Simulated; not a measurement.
Saddle point of CH₅Cl₃Si, singlet (SiHCl₃ ([Cl][SiH]([Cl])[Cl]) + CH₄ → CH₄Cl₂Si ([CH3][SiH]([Cl])[Cl]) + HCl; bonds formed: Si1–C7, Cl2–H6; bonds broken: Si1–Cl2, H6–C7), PBE0-D4/def2-TZVP structure:

```xyz
10
angstrom
Si -0.3131 0.3093 -0.8968
Cl 2.0035 1.0970 -0.6152
Cl 0.3107 -1.0147 -2.3035
Cl -2.3206 -0.2842 -0.7037
H -0.5479 1.7351 -1.1163
H 0.9113 0.2311 0.4157
C 0.0418 -0.3877 1.0685
H -0.7414 0.1738 1.5711
H 0.9065 -0.4509 1.7470
H -0.2508 -1.4089 0.8332
```

Energies are electronic, without zero-point energy. Barriers and step energies count from the start structure reached by relaxing down the imaginary mode; all methods use the PBE0-D4 structures, on which another method's saddle can fall below an end. Program: an electronic-structure code. Basis: def2-TZVPP, with def2-QZVPP for the basis limit. Cores are frozen in the correlated methods. B3LYP uses VWN-RPA correlation. Extrapolation: Hartree–Fock as exp(−7.88 √X), correlation as X^−2.97.

```tsv
method	barrier (kJ/mol)	step energy (kJ/mol)
SPW92	203.3	80.2
PBE-D4	243.9	86.4
BLYP-D4	?	88.3
r2SCAN-D4	261.5	90.5
B97M-V	283.5	91.5
PBE0-D4	?	86.5
B3LYP-D4	283.0	88.6
r2SCAN0-D4	272.2	89.6
BHLYP-D4	305.2	90.1
CAM-B3LYP-D4	289.4	86.6
wB97X-V	?	86.5
wB97M-V	277.8	87.0
B2PLYP	291.5	89.0
PBE-QIDH	276.9	87.5
RPA on PBE	293.1	82.2
HF	367.5	91.3
MP2	282.2	89.1
CCSD	303.9	83.7
CCSD(T)	290.8	84.2
```

Task: Fill in the withheld barriers. (An estimate is asked for; the value comes from the calculation.)

Result: By the calculation: wB97X-V 285.2; PBE0-D4 261.6; BLYP-D4 270.0 kJ/mol. Each is the energy of the saddle less that of the start structure, by the same method.

For comparison, the barrier by CCSD(T) at an estimated basis limit (MP2 extrapolated from triple and quadruple zeta, plus CCSD(T) − MP2 in triple zeta) is 283.7 kJ/mol.

T1 diagnostic: at most 0.010.

Labels in which every atom is bracketed show which atoms are joined, not bond orders.

For scale, one of the runs: CCSD(T)/def2-TZVPP, 269 basis functions, launched by `dft run in.yaml --threads 8 --pin off --events-out ev --progress --plain --max-ram 19148MiB`. The run took 100 s on 8 CPU threads of an Arm Neoverse V2 (shared host), with 6.3 GiB of host memory at its peak.
